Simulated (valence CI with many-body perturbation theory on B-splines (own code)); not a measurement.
## Fr36+: M1 decay

Computed by relativistic CI+MBPT: five valence electrons over a frozen Dirac-Fock core [Kr] 4d10, a basis of 7 s, 7 p, 7 d, 7 f, 4 g, 2 h functions for each j, with the one-electron correlation potential Σ1 (screened to all orders), the two-electron term Σ2, the three-electron term Σ3, Breit, model QED; selected single and double excitations, second order for the rest, scaled by the run's own slope (own B-spline code, finite nucleus).

The last digits are not significant, and no measured levels were compared; by estimate large intervals hold to a few tenths of a per cent, small ones and those within an open d or f shell to about a per cent. Core correlation moves these levels by up to 7600 cm⁻¹, and in measured spectra 5 to 20 % of such shifts remained as error; rates that hang on mixing are uncertain with them. Among the levels kept, up to 650 cm⁻¹ of a level comes from second order outside the variational space, and about a tenth of that is noise between levels of different J, which matters for small intervals. Only levels of the ground parity were solved; by the run's estimate the other parity begins above the list, which can be wrong where configurations are misplaced.

Lines 51 to 100 of 120 in falling wavelength, among levels below 223740 cm⁻¹, chosen from the decays that carry over 1 % of a level's rate. Wavelengths and rates use the calculated energies. S is in atomic units (e²a₀⁴ for E2 and M2, e²a₀⁶ for E3), for M1 in squared Bohr magnetons. Weak lines are less certain than strong ones. Lines between different terms over intervals too small for the method are left out, as are lines whose strength nearly cancels. Where a level lies close to another of its J and parity, the split of strength between their lines is uncertain.

Levels are named by their leading jj configuration (3d3/2^4 stands for four electrons in 3d with j = 3/2), which in mixed levels can hold well under half, so a name can repeat and another be missing. Letters in brackets count levels of one name in rising energy.

```
λ vac (nm)                         Upper                        Lower  Type   A (s⁻¹)  S (a.u.)
     194.2  (4f5/2^3 4f7/2^2) J=11/2 [a]   (4f5/2^4 4f7/2) J=11/2 [a]    M1  2.75e+03  8.96e+00
     190.0  (4f5/2^3 4f7/2^2) J=13/2 [a]   (4f5/2^4 4f7/2) J=11/2 [a]    M1  2.25e+03  8.02e+00
     186.5    (4f5/2^4 4f7/2) J=11/2 [b]    (4f5/2^4 4f7/2) J=9/2 [a]    M1  1.24e+03  3.58e+00
     184.2   (4f5/2^3 4f7/2^2) J=5/2 [c]  (4f5/2^3 4f7/2^2) J=5/2 [a]    M1  3.74e+02  5.20e-01
     178.8  (4f5/2^3 4f7/2^2) J=13/2 [c]   (4f5/2^4 4f7/2) J=11/2 [b]    M1  1.25e+02  3.72e-01
     171.1   (4f5/2^3 4f7/2^2) J=9/2 [b]    (4f5/2^4 4f7/2) J=9/2 [b]    M1  2.62e+03  4.87e+00
     170.3   (4f5/2^3 4f7/2^2) J=9/2 [a]    (4f5/2^4 4f7/2) J=9/2 [a]    M1  2.10e+03  3.85e+00
     164.9   (4f5/2^3 4f7/2^2) J=5/2 [a]    (4f5/2^4 4f7/2) J=3/2 [a]    M1  4.71e+03  4.70e+00
     164.8   (4f5/2^3 4f7/2^2) J=3/2 [b]  (4f5/2^3 4f7/2^2) J=5/2 [a]    M1  1.76e+03  1.17e+00
     162.3   (4f5/2^3 4f7/2^2) J=5/2 [d]  (4f5/2^3 4f7/2^2) J=5/2 [a]    M1  4.52e+02  4.30e-01
     161.5         (4f5/2^4 4f7/2) J=5/2              (4f5/2^5) J=5/2    M1  5.96e+03  5.58e+00
     161.1   (4f5/2^3 4f7/2^2) J=7/2 [a]    (4f5/2^4 4f7/2) J=7/2 [b]    M1  3.15e+03  3.90e+00
     153.0     (4f5/2^4 4f7/2) J=9/2 [b]    (4f5/2^4 4f7/2) J=7/2 [a]    M1  7.33e+02  9.74e-01
     153.0  (4f5/2^3 4f7/2^2) J=11/2 [b]    (4f5/2^4 4f7/2) J=9/2 [b]    M1  1.21e+03  1.93e+00
     152.3  (4f5/2^3 4f7/2^2) J=11/2 [a]    (4f5/2^4 4f7/2) J=9/2 [a]    M1  4.54e+03  7.13e+00
     152.2   (4f5/2^3 4f7/2^2) J=5/2 [a]        (4f5/2^4 4f7/2) J=5/2    M1  5.39e+02  4.23e-01
     149.2     (4f5/2^4 4f7/2) J=3/2 [a]              (4f5/2^5) J=5/2    M1  3.33e+03  1.64e+00
     147.6   (4f5/2^3 4f7/2^2) J=3/2 [a]        (4f5/2^4 4f7/2) J=1/2    M1  7.74e+03  3.69e+00
     147.2  (4f5/2^3 4f7/2^2) J=17/2 [a]       (4f5/2^4 4f7/2) J=15/2    M1  5.46e+03  1.16e+01
     138.5   (4f5/2^3 4f7/2^2) J=5/2 [b]    (4f5/2^4 4f7/2) J=3/2 [a]    M1  8.49e+02  5.02e-01
     133.7  (4f5/2^3 4f7/2^2) J=15/2 [b]       (4f5/2^4 4f7/2) J=13/2    M1  3.23e+03  4.59e+00
     132.1   (4f5/2^3 4f7/2^2) J=3/2 [a]    (4f5/2^4 4f7/2) J=3/2 [a]    M1  3.61e+03  1.23e+00
     132.1   (4f5/2^3 4f7/2^2) J=7/2 [c]    (4f5/2^4 4f7/2) J=9/2 [b]    M1  2.24e+03  1.53e+00
     129.6   (4f5/2^3 4f7/2^2) J=9/2 [b]    (4f5/2^4 4f7/2) J=7/2 [b]    M1  3.49e+03  2.81e+00
     129.4   (4f5/2^3 4f7/2^2) J=5/2 [b]        (4f5/2^4 4f7/2) J=5/2    M1  1.15e+04  5.54e+00
     129.0   (4f5/2^3 4f7/2^2) J=5/2 [a]    (4f5/2^4 4f7/2) J=7/2 [a]    M1  3.76e+03  1.79e+00
     127.9   (4f5/2^3 4f7/2^2) J=9/2 [c]    (4f5/2^4 4f7/2) J=7/2 [b]    M1  2.51e+03  1.94e+00
     126.3       (4f5/2^3 4f7/2^2) J=1/2        (4f5/2^4 4f7/2) J=1/2    M1  2.20e+03  3.28e-01
     125.9   (4f5/2^3 4f7/2^2) J=7/2 [a]    (4f5/2^4 4f7/2) J=9/2 [a]    M1  2.09e+03  1.24e+00
     124.5   (4f5/2^3 4f7/2^2) J=9/2 [b]   (4f5/2^4 4f7/2) J=11/2 [a]    M1  4.44e+02  3.17e-01
     123.8   (4f5/2^3 4f7/2^2) J=3/2 [a]        (4f5/2^4 4f7/2) J=5/2    M1  5.82e+02  1.64e-01
     123.6  (4f5/2^3 4f7/2^2) J=11/2 [b]       (4f5/2^4 4f7/2) J=13/2    M1  5.15e+02  4.33e-01
     122.9   (4f5/2^3 4f7/2^2) J=9/2 [c]   (4f5/2^4 4f7/2) J=11/2 [a]    M1  8.43e+02  5.81e-01
     117.4   (4f5/2^3 4f7/2^2) J=5/2 [c]    (4f5/2^4 4f7/2) J=7/2 [b]    M1  4.22e+03  1.52e+00
     116.5   (4f5/2^3 4f7/2^2) J=7/2 [b]    (4f5/2^4 4f7/2) J=9/2 [a]    M1  4.13e+03  1.94e+00
     115.7     (4f5/2^4 4f7/2) J=3/2 [b]    (4f5/2^4 4f7/2) J=3/2 [a]    M1  1.60e+03  3.68e-01
     114.8       (4f5/2^3 4f7/2^2) J=1/2    (4f5/2^4 4f7/2) J=3/2 [a]    M1  1.06e+04  1.19e+00
     114.6  (4f5/2^3 4f7/2^2) J=11/2 [b]   (4f5/2^4 4f7/2) J=11/2 [a]    M1  8.50e+02  5.69e-01
     113.6   (4f5/2^3 4f7/2^2) J=9/2 [a]    (4f5/2^4 4f7/2) J=7/2 [a]    M1  1.26e+04  6.85e+00
     112.4  (4f5/2^3 4f7/2^2) J=13/2 [c]       (4f5/2^4 4f7/2) J=13/2    M1  7.65e+02  5.64e-01
     112.2   (4f5/2^3 4f7/2^2) J=5/2 [b]    (4f5/2^4 4f7/2) J=7/2 [a]    M1  3.07e+03  9.65e-01
     110.0  (4f5/2^3 4f7/2^2) J=13/2 [b]   (4f5/2^4 4f7/2) J=11/2 [a]    M1  1.64e+03  1.13e+00
     109.3     (4f5/2^4 4f7/2) J=3/2 [b]        (4f5/2^4 4f7/2) J=5/2    M1  3.47e+02  6.71e-02
     108.1   (4f5/2^3 4f7/2^2) J=5/2 [d]    (4f5/2^4 4f7/2) J=7/2 [b]    M1  4.07e+02  1.14e-01
     105.9   (4f5/2^3 4f7/2^2) J=7/2 [c]    (4f5/2^4 4f7/2) J=7/2 [b]    M1  1.48e+03  5.21e-01
     105.5  (4f5/2^3 4f7/2^2) J=13/2 [b]       (4f5/2^4 4f7/2) J=15/2    M1  3.71e+02  2.26e-01
     104.8  (4f5/2^3 4f7/2^2) J=13/2 [c]   (4f5/2^4 4f7/2) J=11/2 [a]    M1  2.42e+02  1.45e-01
     104.8  (4f5/2^3 4f7/2^2) J=17/2 [b]       (4f5/2^4 4f7/2) J=15/2    M1  3.28e+00  2.52e-03
     104.7   (4f5/2^3 4f7/2^2) J=9/2 [c]    (4f5/2^4 4f7/2) J=9/2 [a]    M1  3.19e+02  1.36e-01
     103.4     (4f5/2^4 4f7/2) J=7/2 [b]              (4f5/2^5) J=5/2    M1  2.95e+02  9.68e-02
```

Run time: the run behind this took 9.8 min of wall time on one thread of Intel Xeon at 2.3 GHz. The host was shared with other jobs.
